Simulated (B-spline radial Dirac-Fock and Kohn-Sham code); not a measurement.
Db⁶⁴⁺: scattering cross sections and density moments

System: the Db⁶⁴⁺ ion, [Kr] 4d5 (predicted ground configuration).

Method: relativistic Hartree-Fock (Dirac-Fock) wave functions, averaged over the configuration. Computed with an atomic code on a B-spline grid.

| Property | Result |
| --- | --- |
| Sum of ⟨r⟩ | 5.801 bohr |
| Sum of ⟨r²⟩ | 1.268 bohr² |
| Sum of ⟨1/r⟩ | 874.88 per bohr |
| Langevin diamagnetic susceptibility | -1.00 × 10⁻⁶ cm³/mol |
| Lamb shielding (α²/3)Σ⟨1/r⟩ | 15530 ppm |

Coherent scattering is the Thomson cross section weighted by f₀², without anomalous dispersion; incoherent scattering is Klein-Nishina weighted by S. The Lamb formula is the non-relativistic shielding expression. Electron correlation is left out. A dash stands where the photon energy is too low for the impulse approximation behind that column.

| hν (keV) | coherent (b) | incoherent (b) | incoherent per electron (b) |
| --- | --- | --- | --- |
| 1 | 1117 | – | – |
| 5 | 1078 | – | – |
| 8.0478 | 1020 | – | – |
| 10 | 973.0 | – | – |
| 20 | 701.3 | – | – |
| 30 | 491.6 | 6.575 | 0.160 |
| 200 | 33.87 | 13.33 | 0.325 |
| 1000 | 1.854 | 8.366 | 0.204 |

Incoherent scattering overtakes coherent scattering between 200 and 1000 keV.
